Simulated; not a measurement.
Q: The mean radii <r> (bohr) of the occupied orbitals of an atom or ion are listed with their occupations. All-electron calculation, Dirac Kohn-Sham, PBE, spin-unpolarised, spherical densities, finite nucleus; Fermi nuclear charge, rms radius of each element as measured or else 0.836 A^(1/3) + 0.57 fm. Program: a radial shooting solver on a logarithmic mesh with Libxc functionals.

| orbital | occ. | <r> |
|---|---|---|
| 1s1/2 | 2 | 0.01219 |
| 2s1/2 | 2 | 0.04955 |
| 2p1/2 | 1.33333 | 0.03953 |
| 2p3/2 | 2.66667 | 0.05032 |
| 3s1/2 | 2 | 0.1225 |
| 3p1/2 | 1.33333 | 0.1133 |
| 3p3/2 | 2.66667 | 0.1297 |
| 4s1/2 | 2 | 0.2324 |

Name the element and its charge. Open shells, if any, are shared by 2j + 1.

A: Z = 99, einsteinium, charge +83: Es83+ in [He] 2s2 2p4 3s2 3p4 4s2. The 1s radius gives Z: for a bare nucleus <r> = (2 gamma + 1)/(2Z) with gamma = sqrt(1 - (Z/c)^2), 0.01203 bohr for Z = 99, and screening makes it slightly larger (0.01219 here). The occupations add up to 16, and the charge is Z minus that.

Time and hardware: the calculation behind this took 0.04 s on one thread (processor not recorded).
